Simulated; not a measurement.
Species: Ac3+. Configuration: [Xe] 4f14 5d9.75 6s2 6p6 7s0.25 (fractional occupations, a model configuration).

Calculated with a radial shooting solver on a logarithmic mesh with Libxc functionals: Dirac Kohn-Sham, PBEsol, spin-unpolarised, spherical densities, point nucleus; open shells are shared between the two j in proportion to 2j + 1.

Energy parts (Ry):
total: -51555.1386
kinetic: 62180.2455
electron-nucleus: -132063.5653
Hartree: 19214.6739
exchange-correlation: -886.4927

Orbitals (lengths in bohr, moments of r in powers of bohr; <r^-3> diverges for s and p1/2; r(90%) holds 90 % of the orbital's charge):
orbital  occ.  eigenvalue (Ry)   <1/r>  r(90%)  <r^-3>      <r>  small-component weight
1s1/2       2        -7855.654   116.0  0.0264       -  0.01432                1.18e-01
2s1/2       2        -1450.165   29.11  0.0938       -  0.05942                2.76e-02
2p1/2       2        -1396.691   29.01  0.0815       -  0.04833                2.77e-02
2p3/2       4        -1157.840   21.93  0.0945   31320  0.05815                2.38e-02
3s1/2       2        -362.9128   10.62   0.228       -   0.1546                9.43e-03
3p1/2       2        -338.6905   10.51   0.220       -   0.1455                9.38e-03
3p3/2       4        -284.1520   8.647   0.244    7655   0.1633                8.21e-03
3d3/2       4        -245.4177   8.551   0.219    1357   0.1411                8.10e-03
3d5/2       6        -234.1690   8.162   0.226    1064   0.1463                7.81e-03
4s1/2       2        -91.51121   4.541   0.484       -   0.3375                3.37e-03
4p1/2       2        -80.72909   4.428   0.488       -   0.3366                3.27e-03
4p3/2       4        -66.74979   3.784   0.539    1979   0.3725                2.82e-03
4d3/2       4        -49.46578   3.600   0.551   326.3   0.3710                2.61e-03
4d5/2       6        -46.87528   3.464   0.566   249.2   0.3820                2.50e-03
4f5/2       6        -24.21801   3.181   0.586   59.84   0.3761                2.16e-03
4f7/2       8        -23.56538   3.129   0.595   56.23   0.3816                2.11e-03
5s1/2       2        -21.04955   1.986    1.01       -   0.7140                1.04e-03
5p1/2       2        -16.98881   1.872    1.07       -   0.7469                9.49e-04
5p3/2       4        -13.83540   1.637    1.18   444.5   0.8268                8.00e-04
5d3/2     3.9         -7.92131   1.408    1.38   58.79   0.9415                6.16e-04
5d5/2    5.85         -7.46272   1.358    1.42   44.31   0.9707                5.84e-04
6s1/2       2         -4.67182  0.8379    2.24       -    1.580                2.51e-04
6p1/2       2         -3.51640  0.7437    2.52       -    1.760                2.02e-04
6p3/2       4         -2.98152  0.6552    2.80   74.24    1.963                1.64e-04
6d3/2       0         -1.61845  0.4801    3.85   6.715    2.641                9.10e-05
6d5/2       0         -1.56624  0.4655    3.96   5.080    2.719                8.63e-05
7s1/2    0.25         -1.53062  0.3712    4.86       -    3.457                6.14e-05
7p1/2       0         -1.22211  0.3225    5.58       -    3.965                4.79e-05
7p3/2       0         -1.11129  0.2942    6.05   15.92    4.320                4.14e-05

The highest occupied level is 7s1/2 at -20.825 eV. The configuration is held as typed, so some empty levels lie below it. Summed over all electrons, <r^2> = 54.35 bohr^2, which gives a Langevin (diamagnetic) susceptibility term of -43 x 10^-6 cm^3/mol. The density falls to 0.001 e/bohr^3 at r = 3.86 bohr.

The run behind this needed 0.2 s of wall time on one thread (processor not recorded).
